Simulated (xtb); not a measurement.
diethyl sulfide (C4H10S), singlet, geometry from GFN2-xTB; GFN2-xTB in xtb.

This input is right and runs as meant.

Here is a job for xtb.
```
$ xtb mol.xyz --gfn 2 --chrg 0 --uhf 0 --json

# file mol.xyz
15

C      2.56067389    -0.00775777    -0.23838779
C      1.10635410     0.24956373    -0.58126604
S      0.03804887    -0.22478062     0.82901552
C     -1.55389328     0.47558897     0.27674279
C     -2.19296169    -0.31591990    -0.84877641
H      2.85020935     0.56766127     0.63758031
H      3.19655208     0.27799774    -1.07400280
H      2.71677553    -1.06199573    -0.02277990
H      0.93035272     1.30838251    -0.77718921
H      0.80309992    -0.33853633    -1.44801159
H     -1.37511004     1.51243661    -0.01120054
H     -2.18265605     0.45799818     1.16637994
H     -2.31489538    -1.35557764    -0.55418283
H     -1.58215306    -0.27895306    -1.74808380
H     -3.17199533     0.09822634    -1.08263340
```

It converges to -16.90107 Eh.

Edit:
```diff
-$ xtb mol.xyz --gfn 2 --chrg 0 --uhf 0 --json
+$ xtb mol.xyz --gfn 2 --chrg 0 --uhf 0 --alpb etther --json
```

Problem. What happens when this is run?

Solution. The solvent name is misspelt. The program stops before any SCF cycle: `-1- solv_model_loadInternalParam: solvent: 'etther' is not parametrized`.

Edit:
```diff
-S      0.03804887    -0.22478062     0.82901552
+S     0,03804887   -0.22478062    0.82901552
```

Problem. What does the program do after this edit?

Solution. A coordinate of atom 3 has a decimal comma. The run ends without an error, but with the wrong result: -16.90048 Eh against -16.90107 Eh for the correct input (0.374 kcal/mol). Signs: gap 4.30 eV in place of 4.28 eV; gradient norm 0.020 Eh/bohr in place of 0.000 Eh/bohr.

Edit:
```diff
-$ xtb mol.xyz --gfn 2 --chrg 0 --uhf 0 --json
+$ xtb mol.xyz --gfn 3 --chrg 0 --uhf 0 --json
```

Problem. Predict the outcome of the edited job.

Solution. --gfn 3 names no method. The program accepts it and gives the same energy as the correct input, -16.90107 Eh, so here the slip does no harm.

Edit:
```diff
-S      0.03804887    -0.22478062     0.82901552
+S     0.03804887   -0.22478062
```

Problem. What does the program do after this edit?

Solution. The z coordinate of atom 3 was lost. The program stops before any SCF cycle: `-1- Error: Could not parse coordinates from xyz file`.
